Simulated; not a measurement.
BaF (SMILES [F][Ba+]), charge +1, singlet, at a GFN2-xTB geometry (such geometries of metal compounds can be far from the true shape) (core potentials on Ba).

The program was given this input:
Input:
```yaml
crystal:
  periodic: [false, false, false]
  atoms:
    - {symbol: Ba, position_ang: [-0.00000000, -0.00000000, -0.32543584]}
    - {symbol: F, position_ang: [0.00000000, 0.00000000, 2.02493413]}
basis:
  gaussian:
    orbitals: def2-SVP
hamiltonian:
  xc: hf
total_charge: 1
```

Question: What does this run give for the total energy, number of basis functions?

Answer: 
| Property | Value |
|---|---|
| total energy | -124.3397 Eh |
| number of basis functions | 44 |
